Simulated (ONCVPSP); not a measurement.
**silver: ONCV pseudisation with PBEsol, scalar-relativistic reference atom.**

ONCVPSP 4.0.1 was run on this input:

```
# ATOM AND REFERENCE CONFIGURATION
# atsym  z   nc   nv     iexc    psfile
  Ag 47.00    6    4  -116133      upf
#
#   n    l    f
    1    0    2.00
    2    0    2.00
    2    1    6.00
    3    0    2.00
    3    1    6.00
    3    2   10.00
    4    0    2.00
    4    1    6.00
    4    2   10.00
    5    0    1.00
#
# PSEUDOPOTENTIAL AND OPTIMIZATION
# lmax
    2
#
#   l,   rc,      ep,       ncon, nbas, qcut
    0    1.20    0.00    5    8   11.90
    1    1.55    0.00    5    9    8.10
    2    1.90    0.00    3    8    7.40
#
# LOCAL POTENTIAL
# lloc, lpopt,  rc(5),   dvloc0
    4    5    1.15    4.00
#
# VANDERBILT-KLEINMAN-BYLANDER PROJECTORs
# l, nproj, debl
    0    2    2.40
    1    2    2.50
    2    2    2.20
#
# MODEL CORE CHARGE
# icmod, fcfact, rcfact
    3    2.75    1.05
#
# LOG DERIVATIVE ANALYSIS
# epsh1, epsh2, depsh
   -5.00    5.00    0.04
#
# OUTPUT GRID
# rlmax, drl
    6.00    0.01
#
# TEST CONFIGURATIONS
# ncnf
    4
# nvcnf
#   n    l    f
    4
    4    0    2.00
    4    1    6.00
    4    2   10.00
    5    0    0.00
#
    4
    4    0    2.00
    4    1    6.00
    4    2    9.00
    5    0    0.00
#
    4
    4    0    2.00
    4    1    6.00
    4    2    8.00
    5    0    0.00
#
    4
    4    0    2.00
    4    1    5.00
    4    2   10.00
    5    0    1.00
#
```

Command:

```bash
oncvpsp.x < Ag.dat > Ag.out
```

Resulting log (shortened: citation, most of the input echo, consistency checks and plot data are left out):

```
ONCVPSP  (Optimized Norm-Conservinng Vanderbilt PSeudopotential)
scalar-relativistic version 4.0.1

#   n    l    f        energy (Ha)
    1    0    2.00    -9.3035701E+02
    2    0    2.00    -1.3699048E+02
    2    1    6.00    -1.2289883E+02
    3    0    2.00    -2.5104840E+01
    3    1    6.00    -2.0477290E+01
    3    2   10.00    -1.3174361E+01
    4    0    2.00    -3.4900353E+00
    4    1    6.00    -2.1503360E+00
    4    2   10.00    -2.7389483E-01
    5    0    1.00    -1.6247501E-01

Reference configufation results
  iterations    30
  all-electron total energy (Ha)   -5.31350355D+03

Begin loop to  construct optimized pseudo wave functions
and semi-local pseudopoentials for all angular momenta

Calculating optimized projector #   1

 for l=   0

    Fraction of norm inside rc  0.833134
    Optimizing pswf for qcut=  11.92 a_B^-1,  ecut=  71.01 Ha
    Residual kinetic energy error=  2.61D-06 Ha
 ERROR pspot:  first pseudo wave function has node,          program will stop
 ERROR pspot: try changing psp parameters for this l
```

The run stopped because the optimised pseudo-wave of the first projector has a node, so the radial equation cannot be inverted for a potential.

The run took about 0.23 s on one core of a shared server CPU.
